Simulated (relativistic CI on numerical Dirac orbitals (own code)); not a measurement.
**Og²⁺: what numerical and physical settings do to a radial Dirac CI calculation**

Reference input:

```
atom Og  Z=118  charge=2  electrons=116
nucleus A=295  rms_radius_fm=6.1352
hamiltonian dirac-coulomb  breit=on  qed=on  c_scale=1
orbitals kli  potential=per-configuration
slater_scale 1
correlation none
mixing on
grid step=0.0125 r_max=131.3
scf mixing=0.4 start=green max_iterations=150 tolerance=2e-08 node_fill=0.05
configurations
  [Rn] 5f14 6d10 7s2 7p4
  [Rn] 5f14 6d10 7s2 7p3 7d
  [Rn] 5f14 6d10 7s2 7p3 8s
  [Rn] 5f14 6d10 7s 7p5
  [Rn] 5f14 6d10 7s2 7p3 7f
end
```

Computed lowest total energy -54638.15682 Ha, first excitation 13077.9 cm⁻¹, 63 SCF steps. Runs with settings changed; * marks those that are bad on purpose (the QED terms keep the true α when c is scaled):

```
                                                         Changed    Outcome  Lowest level   ΔE (Ha)  First excitation (cm⁻¹)  SCF steps  Message
 speed of light × 1.25, nuclear radius 7.9758 fm, Breit term off  converged  7s2.7p4 3P_2      4010                  12233.5         61         
        nuclear radius 6.7487 fm, SCF mixing 0.05, QED terms off  converged  7s2.7p4 3P_2     -34.1                  13079.3         98         
                                   end of the grid at 393.9 bohr  converged  7s2.7p4 3P_2  3.64e-11                  13077.9         63         
node fill of the KLI weights 0.2, SCF mixing 0.1, grid step 0.04  converged  7s2.7p4 3P_2   -0.0519                  13024.9         86         
                                                SCF mixing 1.3 *  converged  7s2.7p4 3P_2  1.36e-09                  13077.9         83         
                                node fill of the KLI weights 5 *  converged  7s2.7p4 3P_2       1.1                  12319.1         67
```

With so few configurations and no correlation, terms lie too far apart (by 10 to 50 % near neutrality), their order can be wrong, and levels of other configurations are missing.
